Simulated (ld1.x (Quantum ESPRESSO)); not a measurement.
**Building the RRKJ potential for rhodium (PBE, scalar-relativistic).**

Rh, norm-conserving RRKJ (Kleinman–Bylander form), made with ld1.x (Quantum ESPRESSO) 7.5 (PBE, scalar-relativistic). Core [Ar] 3d10 4s2, reference 4p6 4d8 5s1 5p0. Waves: 4p (bound): rc 1.10 bohr; 4d (bound): rc 1.30 bohr; 4f channel at 0.3 Ry: rc 1.48 bohr; 5s (bound): rc 2.75 bohr. Local part: the s channel. Core correction: none.

Results:

```json
{
  "Cutoffs needed": "120 Ry and 200 Ry (the cutoffs (Ry, on a coarse ladder) from which the occupation-weighted sum of valence levels, in a spherical-Bessel basis at the reference potential, stays within 10 and 1 mRy of its value at 400 Ry)",
  "Ghost test": "no extra level below or beside the all-electron valence levels (p, d, f, s tested) (spherical-Bessel basis up to 400 Ry, 20 bohr box)",
  "Configuration tests": "no test is counted, since the test run did not reproduce the reference configuration"
}
```

Generation and tests took about 5.9 s on one core of a shared server CPU.
